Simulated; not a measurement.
Reactions of `N[SiH3]`.

Program: an electronic-structure code. Geometries: PBE0-D4/def2-TZVP. ΔE: electronic, gas phase. CBS: MP2 limit from def2 TZ/QZ plus the TZ coupled-cluster correction, frozen cores. This one scheme is used for every species. Functionals use def2-TZVPP. B3LYP here is the variant with VWN-RPA as its local correlation; programs differ in this. Open shells (•) are unrestricted, without spin–orbit coupling. For Ga, Ge outer-core shells are correlated without core-valence functions, which leaves a few kJ/mol of doubt a bond. Scalar relativity is left out up to krypton. Each species was taken in one conformer, which may not be the lowest.

| reaction | B3LYP-D4 (kJ/mol) | CCSD/CBS(def2) (kJ/mol) | CCSD(T)/CBS(def2) (kJ/mol) |
| --- | --- | --- | --- |
| `N[SiH3]` + `[OH][GeH2][SiH3]` → `[OH][GeH2][SiH2][SiH3]` + NH₃ | 32 | 35 | 31 |
| `N[SiH3]` + `FCCCl` → `FCC([SiH3])Cl` + NH₃ | 54 | 57 | 53 |
| `N[SiH3]` + `C=CNC` → `C=CN(C)[SiH3]` + NH₃ | -12 | -13 | -16 |
| `N[SiH3]` + `[OH][GaH2]` → `[SiH3][O][GaH2]` + NH₃ | -60 | -60 | -60 |
| `N[SiH3]` + `CO[SiH](O)Cl` → `CO[SiH](Cl)O[SiH3]` + NH₃ | -65 | -64 | -64 |
| `N[SiH3]` + `[SiH3]`• → `[NH][SiH3]`• + SiH₄ | 81 | 87 | 90 |
| `N[SiH3]` + `CC1=NCO1` → `[SiH3]C1=NCO1` + CH₃NH₂ | 125 | 130 | 128 |
| `N[SiH3]` + `CBC(C)F` → `CC(F)[SiH2]N` + `BC` | 22 | 22 | 22 |
| `N[SiH3]` + `O[CH2][AlH][Cl]` → `[SiH3]O[CH2][AlH][Cl]` + NH₃ | -53 | -54 | -56 |

Largest T1 diagnostic: 0.015, for `[OH][GaH2]`.

Wall-clock times of runs on species here (4 to 14 atoms): PBE0-D4/def2-TZVPP single point (23 runs), 0.45 to 11 s each on 2 to 4 threads, plus one NVIDIA H100 GPU for one of the runs; PBE0-D4/def2-TZVP vibrational analysis (15 runs), 7.5 s to 3.8 min each on 2 to 4 threads. They ran on various AMD EPYC, Arm Neoverse and Intel Xeon processors (where recorded). Some hosts and some GPUs were shared with other jobs. The program was a development build.
